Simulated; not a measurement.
A set of 12 reactions (ligand exchange), with CCSD(T)/CBS values in kJ/mol:

| reaction | ΔE |
| --- | --- |
| `C[S][AlH][GeH3]` + `BO` → `B[O][GeH3]` + `C[S][AlH2]` | 12.8 |
| `F[Si](Cl)(Cl)Cl` + CH₃OH → `CO[Si](F)(Cl)Cl` + HCl | -24.6 |
| `OBC[SiH3]` + H–F → `OBF` + `C[SiH3]` | -131.9 |
| `[OH][GeH]([GeH3])[GeH3]` + `N[SiH](F)Cl` → `F[SiH](Cl)[NH][GeH3]` + `[OH][GeH2][GeH3]` | 23.5 |
| `[Cl][InH][SeH]` + CH₃OH → `C[O][InH][Cl]` + H₂Se | 82.2 |
| `[CH3][Al]([NH2])[Cl]` + `O=C/C=C\O` → `[CH3][Al-]1([Cl])[O]C=CC=[O+]1` + NH₃ | -169.1 |
| `C[SiH2]C1N=CO1` + `[SH][SbH2]` → `C[SiH2][S][SbH2]` + `C1=NCO1` | -73.0 |
| `C[BH][ZnH]` + `BS` → `B[S][ZnH]` + `BC` | -125.2 |
| `C[S][AlH][GeH3]` + `BS` → `B[S][GeH3]` + `C[S][AlH2]` | -5.8 |
| `O/C=N/[SiH2]Cl` + `N[Si](Cl)(Cl)Cl` → `Cl[SiH2]N[Si](Cl)(Cl)Cl` + `N=CO` | -3.5 |
| `B[Se][SiH2]C` + `[NH2][AlH2]` → `C[SiH2][NH][AlH2]` + `B[SeH]` | 5.7 |
| `S=C=[N][GeH3]` + `OC[TeH]` → `OC[Te][GeH3]` + `N=C=S` | -14.8 |

Isolated molecules relaxed with PBE0-D4/def2-TZVP; ΔE leaves out vibrations. CCSD(T)/CBS adds triple-zeta CCSD(T) − MP2 to the extrapolated MP2 energy (def2 sets, frozen cores). This one scheme is used for every species. Double bonds are as drawn, so ΔE can hold a change between cis and trans. DFT in def2-TZVPP. B3LYP here is the variant with VWN-RPA as its local correlation; programs differ in this. Elements past krypton have def2 core potentials. For Ge, In, Sb, Se, Te outer-core shells are correlated without core-valence functions, which leaves a few kJ/mol of doubt a bond. Scalar relativity is left out up to krypton. One conformer a species, not always the lowest.

Problem. Give the mean, mean absolute and largest difference (level minus CCSD(T)/CBS, kJ/mol) for: PBE-D4, B3LYP-D4, ωB97M-V, r2SCAN, PBE0, B3LYP, MP2/def2-TZVPP, SCS-MP2/def2-TZVPP, CCSD/def2-TZVPP, CCSD(T)/def2-TZVPP, HF/def2-QZVPP, SCS-MP2/def2-QZVPP, MP2/CBS(def2), CCSD/CBS(def2). (An estimate is asked.)

Solution. The calculation gave: 
```json
{"level": "PBE-D4", "mean": "6.2", "mean absolute": "8.5", "largest": "16.8"}
{"level": "B3LYP-D4", "mean": "-0.1", "mean absolute": "3.3", "largest": "-10.3"}
{"level": "ωB97M-V", "mean": "-0.1", "mean absolute": "2.8", "largest": "-7.1"}
{"level": "r2SCAN", "mean": "0.8", "mean absolute": "3.7", "largest": "-10.6"}
{"level": "PBE0", "mean": "5.0", "mean absolute": "6.7", "largest": "11.1"}
{"level": "B3LYP", "mean": "1.8", "mean absolute": "6.5", "largest": "-17.8"}
{"level": "MP2/def2-TZVPP", "mean": "-1.4", "mean absolute": "3.1", "largest": "-8.3"}
{"level": "SCS-MP2/def2-TZVPP", "mean": "-2.9", "mean absolute": "5.4", "largest": "-15.5"}
{"level": "CCSD/def2-TZVPP", "mean": "-1.1", "mean absolute": "4.4", "largest": "11.9"}
{"level": "CCSD(T)/def2-TZVPP", "mean": "-0.7", "mean absolute": "3.4", "largest": "7.8"}
{"level": "HF/def2-QZVPP", "mean": "-8.2", "mean absolute": "16.5", "largest": "-29.8"}
{"level": "SCS-MP2/def2-QZVPP", "mean": "-2.9", "mean absolute": "4.7", "largest": "-14.1"}
{"level": "MP2/CBS(def2)", "mean": "-0.7", "mean absolute": "3.9", "largest": "-7.7"}
{"level": "CCSD/CBS(def2)", "mean": "-0.3", "mean absolute": "1.6", "largest": "4.1"}
```

The largest T1 diagnostic in the set is 0.019, for `N=C=S` (customary mark 0.02).

CCSD(T)/CBS is a level of theory with its own doubt, and the functionals carry their triple-zeta basis error, so these figures describe this set and don't rank the functionals.

Wall times of runs on species here (2 to 14 atoms): PBE-D4/def2-TZVPP single point (44 runs), 0.2 to 15 s each on 2 to 4 threads, plus one NVIDIA H100 GPU for 2 of the runs; B3LYP-D4/def2-TZVPP single point (44 runs), 0.25 to 30 s each on 2 to 4 threads, plus one NVIDIA H100 GPU for 2 of the runs; wB97M-V/def2-TZVPP single point (44 runs), 0.55 to 50 s each on 2 to 4 threads, plus one NVIDIA H100 GPU for 2 of the runs; MP2/def2-QZVPP single point (27 runs), 5.5 to 58 s each on 2 to 4 threads, plus one NVIDIA H100 GPU for 3 of the runs; CCSD(T)/def2-QZVPP single point (14 runs), 0.75 s to 9.2 min each on 2 threads, plus one NVIDIA H100 GPU for 3 of the runs; PBE0-D4/def2-TZVP vibrational analysis (35 runs), 1.2 s to 9.8 min each on 2 to 4 threads, plus one NVIDIA H100 GPU for one of the runs. They ran on various AMD EPYC, Arm Neoverse and Intel Xeon processors (where recorded). Some hosts and some GPUs were shared, and the program was a development build.
